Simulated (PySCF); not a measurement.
Screening by computed properties: pick the candidate that meets the target.

All species are isolated and taken at one optimised geometry, non-relativistic unless stated; the electronic structure was computed with PySCF and density fitting.

Dipoles, sizes and rotational constants follow the conformer. The torsions of the flexible species, by atom-mapped SMILES:
- `[CH2:1]=[CH:2][O:3][SiH2:4][CH2:5][CH:6][CH3:7]`: C1–C2–O3–Si4 1°, C2–O3–Si4–C5 179°, O3–Si4–C5–C6 -63°, Si4–C5–C6–C7 -81°
- `[H]/[C:1]=[C:2](\[Cl:3])[CH2:4][Cl:5]`: C1–C2–C4–Cl5 103°
- `[CH+:1]=[C:2]/[C:3](=[CH:4]\[CH:5]=[CH2:6])[O:7][SiH3:8]`: C3–C4–C5–C6 180°, C2–C3–O7–Si8 0°
- `[CH3:1][C@@:2]1([OH:3])[CH2:4][CH2:5][C@@H:6]1[SiH2:7]`: H–O3–C2–C1 57°
- `[O:1]=[CH:2][C+:3]([Cl:4])[CH:5][SiH3:6]`: O1–C2–C3–Cl4 -90°, C2–C3–C5–Si6 -166°

**Question.** Wanted: smallest rotational constant above 1.3 GHz (GFN2-xTB) and isotropic g value below 2.0024 (unrestricted B3LYP/pcH-1, mean-field spin–orbit), at GFN2-xTB geometries. Which candidate meets both?
A. `O=C[C+](Cl)[CH][SiH3]` [radical]
B. `[C](/[H])=C(\CCl)Cl` [radical]
C. `C1[C@@H]([C@](C1)(C)O)[SiH2]` [radical]
D. `C=CO[SiH2]C[CH]C` [radical]
E. `[CH+]=[C]/C(=C\C=C)O[SiH3]` [radical]

**Answer.** B. Computed values:
```csv
species,smallest rotational constant,isotropic g value
[CH+]=[C]/C(=C\C=C)O[SiH3] [radical],0.710 GHz,2.00322
C=CO[SiH2]C[CH]C [radical],0.961 GHz,2.00276
O=C[C+](Cl)[CH][SiH3] [radical],1.038 GHz,2.01033
C1[C@@H]([C@](C1)(C)O)[SiH2] [radical],1.533 GHz,2.00335
[C](/[H])=C(\CCl)Cl [radical],1.608 GHz,2.00204
```

Run times: 5 timed runs behind this (inputs of 8 to 18 atoms) needed 29 s to 2.6 min of wall time each (median 87 s), on one thread of various Arm Neoverse processors. The hosts were shared, so the times are rough.
